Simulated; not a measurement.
Ligand exchange: C3H7Br + GaH2F → C3H7F + GaH2Br

Species: C3H7Br (2-bromopropane) `CC(C)Br`, singlet; GaH2F `[F][GaH2]`, singlet; C3H7F (2-fluoropropane) `CC(C)F`, singlet; GaH2Br `[GaH2][Br]`, singlet. The partners trade Br for F: C–Br and Ga–F bonds give way to C–F and Ga–Br.

Shapes, held fixed at every level: PBE0-D4/def2-TZVP. Programs: an electronic-structure code. The zero-point and thermal change to 298 K, harmonic and unscaled (PBE0-D4/def2-TZVP), is +1.8 kJ/mol.

```csv
level,kind,ΔH(298 K) (kJ/mol),less CCSD(T)/def2-TZVPP
HF/def2-TZVPP,Hartree–Fock,-43.3,-27.7
SPW92/def2-TZVPP,LDA,-25.3,-9.7
PBE-D4/def2-TZVPP,GGA,-19.4,-3.8
BHLYP-D4/def2-TZVPP,global hybrid,-30.1,-14.5
MP2/def2-SVP,perturbation theory,-15.7,-0.1
MP2/def2-TZVPP,perturbation theory,-5.2,+10.4
CCSD/def2-SVP,coupled cluster or CI,-27.5,-11.9
CCSD(T)/def2-TZVPP,coupled cluster or CI,-15.6,0.0
```

The highest level, CCSD(T)/def2-TZVPP, gives ΔH(298 K) = -15.6 kJ/mol; the levels span -43.3 to -5.2. The column of differences is taken from that level and isn't an error. No measured value is set beside it here. Relativity is left out for Br, Ga. Outer-core shells of Br, Ga are correlated, in sets that cover them unevenly.

Time and hardware: 24 timed runs behind this (inputs of 4 to 11 atoms) needed 0.55 s to 3.1 min of wall time each (median 2.6 s), on 2 to 4 threads of Arm Neoverse V1 (where recorded). Some hosts were shared with other jobs. The program was a development build.
